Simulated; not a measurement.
A set of 12 reactions (ligand exchange), with CCSD(T)/CBS values in kJ/mol:

| reaction | ΔE |
| --- | --- |
| `N[Si@H](Cl)[Si@@H](N)F` + `[NH2][GeH2][OH]` → `[NH2][GeH2][O][SiH](N)Cl` + `N[SiH2]F` | -153.8 |
| `[BH2][GeH2][CH]=O` + PH₃ → `[BH2][GeH2][PH2]` + `C=O` | -48.1 |
| `[NH2][AlH][CH]=S` + HBr → `[NH2][AlH][Br]` + `C=S` | -158.9 |
| `C[SiH](O)O[SiH](O)O` + `CN[SiH2]F` → `CN([SiH2]F)[SiH](O)O` + `C[SiH](O)O` | 69.8 |
| `C[Se][In]([F])[F]` + `[AsH3]` → `C[Se][AsH2]` + `[F][InH][F]` | 67.8 |
| `Cl[CH2][SnH3]` + CH₃SH → `C[S][SnH3]` + `CCl` | -82.3 |
| `N[SiH2]S[SiH](N)Cl` + CH₃OH → `CO[SiH](N)Cl` + `N[SiH2]S` | -32.4 |
| `C=C[SiH](O)O[SiH2]O` + HCl → `C=C[SiH](O)Cl` + `O[SiH2]O` | 21.1 |
| `B[Si](F)(F)[SiH3]` + `CN[SiH3]` → `BN(C)[SiH3]` + `F[SiH](F)[SiH3]` | -178.7 |
| `C[SiH2]OC(F)F` + `BN` → `BN[SiH2]C` + `OC(F)F` | 42.2 |
| `[Cl][GeH]([Cl])[Cl]` + HBr → `[Cl][GeH]([Cl])[Br]` + HCl | -8.2 |
| `[CH3][Al]([CH3])[OH]` + `O=C/C=C\O` → `[CH3][Al-]1([OH])[O]C=CC=[O+]1` + CH₄ | -261.5 |

Calculated with an electronic-structure code (gas phase, PBE0-D4/def2-TZVP geometries, no zero-point term in ΔE). CCSD(T)/CBS adds triple-zeta CCSD(T) − MP2 to the extrapolated MP2 energy (def2 sets, frozen cores). This one scheme is used for every species. Functionals use def2-TZVPP. B3LYP here is the variant with VWN-RPA as its local correlation; programs differ in this. def2 core potentials past Kr. For As, Br, Ge, In, Se, Sn outer-core shells are correlated without core-valence functions, which leaves a few kJ/mol of doubt a bond. Scalar relativity is left out up to krypton. Each species was taken in one conformer, which may not be the lowest.

(1) Give the mean, mean absolute and largest difference (level minus CCSD(T)/CBS, kJ/mol) for: PBE-D4, r2SCAN-D4, B3LYP-D4, ωB97M-V, B2PLYP, PBE0, B3LYP, HF/def2-TZVPP, MP2/def2-TZVPP, CCSD/def2-TZVPP, HF/def2-QZVPP, MP2/def2-QZVPP, SCS-MP2/def2-QZVPP, MP2/CBS(def2). (Estimate.)

The largest T1 diagnostic in the set is 0.018, for `O=C/C=C\O` (customary mark 0.02).

CCSD(T)/CBS is a level of theory with its own doubt, and the functionals carry their triple-zeta basis error, so these figures describe this set and don't rank the functionals.

Answers

(1) Computed: 
```tsv
level	mean	mean absolute	largest
PBE-D4	4.9	10.1	28.5
r2SCAN-D4	0.5	3.3	7.6
B3LYP-D4	0.9	3.2	-6.6
ωB97M-V	-0.5	2.2	-7.7
B2PLYP	-0.6	3.1	-9.7
PBE0	1.7	6.1	19.5
B3LYP	1.0	5.9	-15.0
HF/def2-TZVPP	-5.7	12.4	-31.5
MP2/def2-TZVPP	-2.5	3.4	-10.9
CCSD/def2-TZVPP	-0.7	3.1	-7.8
HF/def2-QZVPP	-5.8	13.0	-33.2
MP2/def2-QZVPP	-2.5	3.1	-9.1
SCS-MP2/def2-QZVPP	-2.1	2.8	-9.8
MP2/CBS(def2)	-2.4	3.5	-8.0
```

Wall times of runs on species here (2 to 15 atoms): PBE-D4/def2-TZVPP single point (46 runs), 0.25 to 14 s each on 2 to 4 threads, plus one NVIDIA H100 GPU for 7 of the runs; r2SCAN-D4/def2-TZVPP single point (46 runs), 0.6 to 16 s each on 2 to 4 threads, plus one NVIDIA H100 GPU for 7 of the runs; MP2/def2-QZVPP single point (34 runs), 4.4 to 44 s each on 2 to 4 threads, plus one NVIDIA H100 GPU for 7 of the runs; PBE0-D4/def2-TZVP vibrational analysis (39 runs), 1.5 s to 4.7 min each on 2 to 4 threads, plus one NVIDIA H100 GPU for one of the runs. They ran on various AMD EPYC, Arm Neoverse and Intel Xeon processors (where recorded). Some hosts and some GPUs were shared, and the program was a development build.
